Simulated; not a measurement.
Values are calculated unless marked as measured or tabulated.
Cm II, 95 electrons, occupied as [Rn] 5f7 7s2.

Level of theory: scalar-relativistic Kohn-Sham, r2SCAN, spin-polarised, spherical densities, finite nucleus; open shells are filled with parallel spins first (spin-orbit coupling, left out, can overturn this in heavy ions); meta-GGA in the generalised Kohn-Sham scheme; Fermi nuclear charge, rms radius 5.8153 fm (a radial shooting solver on a logarithmic mesh with Libxc functionals).

Energy parts (hartree):
part                       energy
total                 -31203.0582
kinetic                37341.1579
electron-nucleus      -79539.6651
Hartree                11505.5441
exchange-correlation    -510.0952

Orbitals (lengths in bohr, moments of r in powers of bohr; <r^-3> diverges for s and p1/2):
1s down: occ. 1; eigenvalue (hartree) -4735.175; <r^2> 0.0002317
1s up: occ. 1; eigenvalue (hartree) -4735.175; <r^2> 0.0002317
2s down: occ. 1; eigenvalue (hartree) -901.8449; <r^2> 0.003440
2s up: occ. 1; eigenvalue (hartree) -901.8445; <r^2> 0.003440
2p up: occ. 3; eigenvalue (hartree) -737.9284; <r^-3> 57080; <r^2> 0.003149
2p down: occ. 3; eigenvalue (hartree) -737.9283; <r^-3> 57080; <r^2> 0.003149
3s up: occ. 1; eigenvalue (hartree) -231.7300; <r^2> 0.02202
3s down: occ. 1; eigenvalue (hartree) -231.6859; <r^2> 0.02202
3p up: occ. 3; eigenvalue (hartree) -186.5397; <r^-3> 14110; <r^2> 0.02403
3p down: occ. 3; eigenvalue (hartree) -186.4933; <r^-3> 14110; <r^2> 0.02403
3d up: occ. 5; eigenvalue (hartree) -149.6931; <r^-3> 1501; <r^2> 0.02011
3d down: occ. 5; eigenvalue (hartree) -149.6579; <r^-3> 1501; <r^2> 0.02011
4s up: occ. 1; eigenvalue (hartree) -61.14037; <r^2> 0.1006
4s down: occ. 1; eigenvalue (hartree) -61.11996; <r^2> 0.1007
4p up: occ. 3; eigenvalue (hartree) -46.35225; <r^-3> 3797; <r^2> 0.1186
4p down: occ. 3; eigenvalue (hartree) -46.33946; <r^-3> 3793; <r^2> 0.1187
4d up: occ. 5; eigenvalue (hartree) -32.26380; <r^-3> 372.0; <r^2> 0.1289
4d down: occ. 5; eigenvalue (hartree) -32.24759; <r^-3> 371.6; <r^2> 0.1289
4f up: occ. 7; eigenvalue (hartree) -17.69187; <r^-3> 84.44; <r^2> 0.1251
4f down: occ. 7; eigenvalue (hartree) -17.65582; <r^-3> 84.39; <r^2> 0.1250
5s up: occ. 1; eigenvalue (hartree) -14.23167; <r^2> 0.4247
5s down: occ. 1; eigenvalue (hartree) -14.10794; <r^2> 0.4210
5p up: occ. 3; eigenvalue (hartree) -9.60691; <r^-3> 922.9; <r^2> 0.5418
5p down: occ. 3; eigenvalue (hartree) -9.43349; <r^-3> 939.6; <r^2> 0.5366
5d up: occ. 5; eigenvalue (hartree) -4.90033; <r^-3> 75.57; <r^2> 0.7387
5d down: occ. 5; eigenvalue (hartree) -4.68758; <r^-3> 77.03; <r^2> 0.7340
6s up: occ. 1; eigenvalue (hartree) -2.45771; <r^2> 2.007
6s down: occ. 1; eigenvalue (hartree) -2.28550; <r^2> 2.089
6p up: occ. 3; eigenvalue (hartree) -1.31486; <r^-3> 154.9; <r^2> 3.073
6p down: occ. 3; eigenvalue (hartree) -1.19990; <r^-3> 140.9; <r^2> 3.264
5f up: occ. 7; eigenvalue (hartree) -0.61127; <r^-3> 8.769; <r^2> 1.735
5f down: occ. 0; eigenvalue (hartree) -0.40767; <r^-3> 8.294; <r^2> 2.011
7s up: occ. 1; eigenvalue (hartree) -0.39620; <r^2> 13.35
7s down: occ. 1; eigenvalue (hartree) -0.37413; <r^2> 14.59

The highest occupied level is 7s down at -10.181 eV. The configuration is held as typed, so some empty levels lie below it. Spin moment in Bohr magnetons: 7. The density falls to 0.001 e/bohr^3 at r = 4.85 bohr. The electron density at the nucleus is 9.647e+06 e/bohr^3 (large components only). The spin density at the nucleus is 16.4 e/bohr^3 (1s 0.2, 2s -1.8, 3s -37.8, 4s 48.7, 5s -153.2, 6s 132.5, 7s 27.8).

Cost: the run behind this took 0.46 s on one thread (processor not recorded).
